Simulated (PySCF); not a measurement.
CH₅F₂GaO, neutral, multiplicity 1. Atoms are numbered in the order given.

```xyz
10

Ga     0.3993    -0.5489     0.2921
H      1.2561    -1.7383    -0.1975
F      1.1071     0.8340     1.1621
F     -1.3032    -0.7411     0.7246
C     -1.2834     1.0491    -1.6881
O      0.0416     0.8454    -1.1936
H     -2.0113     1.0690    -0.8654
H     -1.5130     0.2032    -2.3471
H     -1.3182     1.9781    -2.2740
H      0.3408     1.6114    -0.6736
```

Geometry: PBE0-D3(BJ)/def2-SVP. The structure was generated by enumeration; whether it is a known compound was not checked.

The numbers are results of PBE/pcSseg-1 run with PySCF, not measurements.

GIAO shieldings, no solvent; atoms listed in one row are averaged. δ = σ(ref) − σ: ¹H against TMS (σ = 31.49 ppm); ¹⁹F against CFCl3 (σ = 133.6 ppm); ¹³C against TMS (σ = 182.0 ppm); ¹⁷O against H2O (σ = 334.3 ppm), references at their B3LYP-D3(BJ)/def2-TZVP geometries, non-relativistic.

Computed chemical shifts:
| nucleus | atoms | count | δ (ppm) |
|---|---|---|---|
| ¹H | H2 | 1 | 5.21 |
| ¹H | H7, H8, H9 | 3 | 4.17 |
| ¹H | H10 | 1 | 2.30 |
| ¹⁹F | F3 | 1 | -190.5 |
| ¹⁹F | F4 | 1 | -202.1 |
| ¹³C | C5 | 1 | 56.6 |
| ¹⁷O | O6 | 1 | 45.9 |
